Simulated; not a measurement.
Q: These are the eigenvalues of the occupied orbitals of an atom or ion with whole-number occupations (eV). All-electron calculation, scalar-relativistic Kohn-Sham, PBE, spin-polarised, spherical densities, finite nucleus; Fermi nuclear charge, rms radius of each element as measured or else 0.836 A^(1/3) + 0.57 fm. Program: a radial shooting solver on a logarithmic mesh with Libxc functionals.

| orbital | eigenvalue |
|---|---|
| 1s up | -95215.20 |
| 1s down | -95215.09 |
| 2s up | -18834.97 |
| 2s down | -18828.41 |
| 2p up | -16367.90 |
| 2p down | -16362.42 |
| 3s up | -6044.875 |
| 3s down | -6041.649 |
| 3p up | -5339.385 |
| 3p down | -5335.774 |
| 3d up | -4655.704 |
| 3d down | -4650.220 |
| 4s up | -2699.892 |
| 4s down | -2683.754 |
| 4p up | -2443.013 |
| 4p down | -2427.172 |
| 4d up | -2173.529 |

Which element is it, and in what charge state? The configuration may be excited. Open shells, if any, are filled with parallel spins first.

A: Z = 84, polonium, charge +43: Po43+ in [Kr] 4d5. The list shows which subshells hold electrons but not how many an open one holds; the 1s level, -3499.1 hartree, gives Z - s = 83.7 by -(Z - s)^2/2, which with screening and relativity narrows Z to a few neighbours, and the depths of the outer levels then fix element, charge and occupations together.

The run behind this took 0.18 s of wall time on one thread (processor not recorded).
